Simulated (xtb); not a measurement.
C6H11O (SMILES [CH]=C(O)C(C)(C)C), doublet, geometry from GFN2-xTB.

Here is a job for xtb.
```
$ xtb mol.xyz --gfn 2 --uhf 1 --alpb cs2 --json

# file mol.xyz
18

C      2.03660239    -0.39385090    -0.15904060
C      0.93407914     0.05402729     0.35414174
O      0.86205798     0.72367233     1.55315465
C     -0.47076416    -0.08062171    -0.27565624
C     -1.01675095     1.33215004    -0.48504091
C     -1.34522641    -0.85072383     0.71435691
C     -0.41276935    -0.82173729    -1.60858508
H      2.36315908    -0.91695682    -1.02164713
H      1.74948268     0.79270706     1.92183243
H     -1.04656027     1.86886358     0.45927667
H     -0.38737928     1.88387947    -1.18033435
H     -2.02461895     1.28363159    -0.89292164
H     -1.37807242    -0.33419060     1.66976274
H     -2.35853223    -0.93537918     0.32633190
H     -0.94953853    -1.85193311     0.87233829
H      0.21500217    -0.28969942    -2.31930695
H     -0.01607886    -1.82534155    -1.47553587
H     -1.41435117    -0.90042129    -2.02608818
```

Task: What dipole moment does GFN2-xTB with ALPB(cs2) in xtb 6.7.1 give?

Result: 0.46 D

Task: What is the computed total energy (GFN2-xTB with ALPB(cs2))?

Result: -22.4118 Eh

Task: What partial charges in atom order does GFN2-xTB with ALPB(cs2) give?

Result: C1 -0.18, C2 0.14, O3 -0.41, C4 0.03, C5 -0.11, C6 -0.11, C7 -0.11, H8 0.05, H9 0.30, H10 0.05, H11 0.04, H12 0.04, H13 0.05, H14 0.04, H15 0.04, H16 0.04, H17 0.04, H18 0.04
